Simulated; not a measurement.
Reactions of C$_{2}$H$_{5}$BOSi, SMILES `BO[SiH2]C#C`.

Calculated with an electronic-structure code (gas phase, PBE0-D4/def2-TZVP geometries, no zero-point term in ΔE). CBS: MP2 limit from def2 TZ/QZ plus the TZ coupled-cluster correction, frozen cores. This one scheme is used for every species. DFT in def2-TZVPP. def2 core potentials past Kr. For Sb, Se outer-core shells are correlated without core-valence functions, which leaves a few kJ/mol of doubt a bond. Scalar relativity is left out up to krypton. One conformer a species, not always the lowest. Close contacts that the SMILES don't draw, and that count in the energies: H···B 1.38 Å in `B[SiH2][SbH][CH3]`.

```
                                                               reaction  ωB97M-V (kJ/mol)
                     `BO[SiH2]C#C` + `C[SeH]` → `C#C[Se]C` + `BO[SiH3]`                70
`BO[SiH2]C#C` + `[CH3][SbH][SiH3]` → `B[SiH2][SbH][CH3]` + `C#C[SiH2]O`               117
    `BO[SiH2]C#C` + `C[SiH2]S[SiH3]` → `C#C[SiH2]S[SiH3]` + `BO[SiH2]C`                -2
    `BO[SiH2]C#C` + `[SiH3]SS[SiH3]` → `BO[SiH2]S[SiH3]` + `C#CS[SiH3]`               -33
                          `BO[SiH2]C#C` + NH₃ → `BO[SiH2]N` + acetylene               -30
                    `BO[SiH2]C#C` + `C=CCN` → `C#CC(N)C=C` + `BO[SiH3]`                55
    `BO[SiH2]C#C` + `B[SiH2]C[SiH3]` → `C#C[SiH2]C[SiH3]` + `BO[SiH2]B`                 0
`BO[SiH2]C#C` + `CC[SiH](N)[SiH3]` → `C#C[SiH2]CC` + `BO[SiH](N)[SiH3]`               -21
     `BO[SiH2]C#C` + `[BH2][AlH][OH]` → `B[O][AlH][BH2]` + `C#C[SiH2]O`                -6
                          `BO[SiH2]C#C` + H₂S → `BO[SiH2]S` + acetylene               -26
```

**Question.** Give the CCSD(T)/CBS values in the same order. (Estimate.)

**Answer.** The calculation gave: 71, 111, -2, -29, -26, 58, 1, -18, -5, -24 kJ/mol.

Largest T1 diagnostic: 0.014, for `B[SiH2][SbH][CH3]`.

Wall-clock times of runs on species here (3 to 16 atoms): PBE0-D4/def2-TZVPP single point (28 runs), 0.25 to 8 s each on 2 to 4 threads, plus one NVIDIA H100 GPU for one of the runs; PBE0-D4/def2-TZVP vibrational analysis (20 runs), 2.9 s to 3.1 min each on 2 to 4 threads, plus one NVIDIA H100 GPU for one of the runs. They ran on various AMD EPYC, Arm Neoverse and Intel Xeon processors (where recorded). Some hosts and some GPUs were shared, so the times are rough. The program was a development build.
